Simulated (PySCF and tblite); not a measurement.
The numbers below are computed, except where a source is named.
System: C2H12AlNSSi, numbered as in [CH3:1][S+:2]([CH3:3])[AlH2-:4][NH:5][SiH3:6].

Motion: pyramidal inversion at S2. GFN2-xTB gives an electronic barrier of 8.9 kcal/mol.

Question: What does PBE0/pcSseg-1 + D3(BJ), IEF-PCM methanol give on GFN2-xTB geometries?

Answer: A barrier of 14.4 kcal/mol, 5.5 above the tight-binding barrier (from unrounded values) and, with GFN2-xTB thermal terms, ΔG‡(298 K) = 13.9 kcal/mol and k = 431 s⁻¹ (1 equivalent path).

Programs: tblite and PySCF.

Run time: the calculation behind this (18 atoms in its input) took 86 s on one thread of Arm Neoverse V2, with a peak memory of 1 GiB. The host was shared with other jobs.
